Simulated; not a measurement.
The numbers below are computed, except where a source is named.
As V, 29 electrons, occupied as [Ar] 3d10 4s1. Code: a radial shooting solver on a logarithmic mesh with Libxc functionals. Model: non-relativistic Kohn-Sham, LDA (Slater exchange, Perdew-Wang correlation), spin-polarised, spherical densities, point nucleus; open shells are filled with parallel spins first.

Unscreened Slater integrals over Kohn-Sham orbitals (hartree). They are taken over the spin-up orbitals.

F0(4s,4s): 0.53188
F0(4s,3d): 0.67023
G2(4s,3d): 0.066255
F0(4s,3p): 0.67556
G1(4s,3p): 0.050067
F0(4s,3s): 0.67673
G0(4s,3s): 0.037012
F0(3d,3d): 1.3819
F2(3d,3d): 0.65251
F4(3d,3d): 0.40855
F0(3d,3p): 1.4105
F2(3d,3p): 0.67267
G1(3d,3p): 0.81880
G3(3d,3p): 0.50387
F0(3d,3s): 1.4213
G2(3d,3s): 0.61881
F0(3p,3p): 1.4531
F2(3p,3p): 0.72714
F0(3p,3s): 1.4638
G1(3p,3s): 0.96666
F0(3s,3s): 1.4764

Cost: the run behind this needed 0.12 s (wall time) on one thread (processor not recorded).
